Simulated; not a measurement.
`[CH3][Al]([OH])[F]`. The species carries charge 0 and has multiplicity 1.

Z-matrix (Å, degrees):
```
C
Al 1 1.930
H 1 1.094 2 110.7
H 1 1.093 2 110.7 3 -118.2
H 1 1.091 2 111.9 3 120.8
O 2 1.689 1 120.6 3 61.5
F 2 1.654 1 121.2 3 -118.5
H 6 0.956 2 123.8 1 -179.9
```

Problem. List the harmonic frequencies (cm⁻¹, unscaled) at PBE0-D4/def2-TZVP. (Best estimate.)

Solution. The program gave: 34i, 180, 235, 236, 379, 600, 626, 677, 702, 840, 915, 1227, 1443, 1445, 3051, 3127, 3146, 3963.

Wall times of runs on this molecule (8 atoms): PBE0-D4/def2-TZVP relaxation, 15 s; PBE0-D4/def2-TZVP vibrational analysis, 60 s. They ran on 2 threads (processor not recorded). The program was a development build.
